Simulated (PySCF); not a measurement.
# Radial density of Ra²⁺ (radium, charge +2)

UHF, [Rn], closed-shell 1S. Calculation: PySCF 2.14, in aug-cc-pVDZ-X2C (9s8p6d1f, 70 functions); scalar relativity by spin-free X2C-1e.

```tsv
r (bohr)	4πr²ρ (e/bohr)
0.0183	109.6
0.0308	144.7
0.0519	164.9
0.0872	135.7
0.147	151.6
0.247	99.17
0.415	84.21
0.698	34.05
1.17	14.30
1.98	5.650
3.32	0.6836
5.59	0.003087
```

Densities and radii are taken from the X2C orbitals without a picture-change correction, which distorts them close to the nucleus.

Spin-orbit coupling, which splits the p, d and f shells strongly at this Z, is absent.
